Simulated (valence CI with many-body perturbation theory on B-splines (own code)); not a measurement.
Level structure of Ra¹⁷⁺

Method: relativistic CI+MBPT: three valence electrons over a frozen Dirac-Fock core [Xe] 4f14, radial functions for each j: 7 s, 7 p, 8 d, 6 f, 4 g, 1 h, with the one-electron correlation potential Σ1 (screened to all orders), the two-electron term Σ2, the three-electron term Σ3, Breit, model QED; selected single and double excitations, second order for the rest, scaled by the run's own slope (own B-spline code, finite nucleus).

No measured levels were compared; by estimate terms of the open shell hold to 2 to 4 % of their energy, and close levels can change places. Excitations out of the core, of the other parity, are not computed and may begin above about 67 eV (a cautious bound); beyond it only levels of the ground parity were kept, without lifetimes.

Levels 1 to 35 of 35, with energies above the lowest level, (5d3/2^3) J=3/2. "Leading %" is the weight of the configuration and term that name the level; weights of strongly mixed levels are sums over their largest components and can fall short. In the jj column 3d3/2^4 stands for four electrons in 3d with j = 3/2. Lifetimes count E1, E2, E3, M1 and M2 decay at the calculated energies, and are blank where another channel may lead or the interval is too uncertain; long ones can be off by a factor of two.

```tsv
No.	Configuration	Term	J	E (cm⁻¹)	Leading %	Second component	Lifetime	Leading jj
1	5d3	4F	3/2	0	55	33 % 5d3 2D		5d3/2^3 (95 %)
2	5d3	4F	5/2	45637	86	12 % 5d3 2D	384 μs	5d3/2^2 5d5/2 (97 %)
3	5d3	4P	3/2	55886	41	30 % 5d3 2P	452 μs	5d3/2^2 5d5/2 (96 %)
4	5d3	4F	7/2	60530	44	43 % 5d3 2G	16.8 ms	5d3/2^2 5d5/2 (91 %)
5	5d3	2G	9/2	62819	42	41 % 5d3 2H	9.87 s	5d3/2^2 5d5/2 (97 %)
6	5d3	4P	1/2	63391	61	38 % 5d3 2P	1.20 ms	5d3/2^2 5d5/2 (99 %)
7	5d3	4P	5/2	93272	54	28 % 5d3 2D	1.45 ms	5d3/2^2 5d5/2 (82 %)
8	5d3	4F	7/2	106710	54	42 % 5d3 2G	180 μs	5d3/2 5d5/2^2 (95 %)
9	5d3	4F	9/2	112790	53	43 % 5d3 2H	317 μs	5d3/2 5d5/2^2 (94 %)
10	5d3	4P	3/2	119920	41	40 % 5d3 2D	135 μs	5d3/2 5d5/2^2 (98 %)
11	5d3	2P	1/2	123960	61	38 % 5d3 4P	220 μs	5d3/2 5d5/2^2 (99 %)
12	5d3	2H	11/2	128160	100		707 μs	5d3/2 5d5/2^2 (100 %)
13	5d3	2D	5/2	129120	49	22 % 5d3 4P	302 μs	5d3/2 5d5/2^2 (82 %)
14	5d3	2D	5/2	138090	45	40 % 5d3 2F	420 μs	5d3/2 5d5/2^2 (95 %)
15	5d3	2F	7/2	141480	84	15 % 5d3 2G	517 μs	5d3/2 5d5/2^2 (96 %)
16	5d3	2D	3/2	166160	58	33 % 5d3 2P	186 μs	5d3/2 5d5/2^2 (76 %)
17	5d3	2G	9/2	172620	54	30 % 5d3 4F	139 μs	5d5/2^3 (96 %)
18	5d3	2D	3/2	195560	65	25 % 5d3 2P	132 μs	5d5/2^3 (77 %)
19	5d3	2D	5/2	210510	65	22 % 5d3 2F	89.2 μs	5d5/2^3 (92 %)
20	5d2 6s	4F	3/2	717050	80	18 % 5d2 6s 2D		5d3/2^2 6s (97 %)
21	5d2 6s	4F	5/2	722460	44	32 % 5d2 6s 2F		5d3/2^2 6s (97 %)
22	5d2 6s	4P	1/2	751670	62	22 % 5d2 6s 2S		5d3/2^2 6s (94 %)
23	5d2 6s	4F	7/2	773310	86	13 % 5d2 6s 2F		5d3/2 5d5/2 6s (99 %)
24	5d2 6s	4F	5/2	777500	52	38 % 5d2 6s 2F		5d3/2 5d5/2 6s (98 %)
25	5d2 6s	4P	3/2	789760	76	15 % 5d2 6s 2D		5d3/2 5d5/2 6s (99 %)
26	5d2 6s	4P	5/2	790040	49	26 % 5d2 6s 2F		5d3/2 5d5/2 6s (99 %)
27	5d2 6s	2G	9/2	792870	53	46 % 5d2 6s 4F		5d3/2 5d5/2 6s (92 %)
28	5d2 6s	2P	3/2	797290	47	26 % 5d2 6s 2D		5d3/2 5d5/2 6s (96 %)
29	5d2 6s	2G	7/2	798670	65	33 % 5d2 6s 2F		5d3/2 5d5/2 6s (97 %)
30	5d2 6s	2P	1/2	801820	74	24 % 5d2 6s 4P		5d3/2 5d5/2 6s (98 %)
31	5d2 6s	4F	9/2	840960	53	46 % 5d2 6s 2G		5d5/2^2 6s (92 %)
32	5d2 6s	2F	7/2	848610	54	34 % 5d2 6s 2G		5d5/2^2 6s (96 %)
33	5d2 6s	2D	5/2	851890	50	44 % 5d2 6s 4P		5d5/2^2 6s (100 %)
34	5d2 6s	2P	3/2	858220	49	41 % 5d2 6s 2D		5d5/2^2 6s (98 %)
35	5d2 6s	2S	1/2	892690	77	13 % 5d2 6s 4P		5d5/2^2 6s (96 %)
```

The ionisation energy to 5d2 3F_2 of the next ion comes out as 383.05 eV (NIST: 382 ± 3 eV (theoretical)). All 35 levels together are meant to be complete up to 540310 cm⁻¹.

Cost: the run behind this took 93 s of wall time on one thread of Intel Xeon at 2.3 GHz. The host was shared with other jobs, which can slow a run.
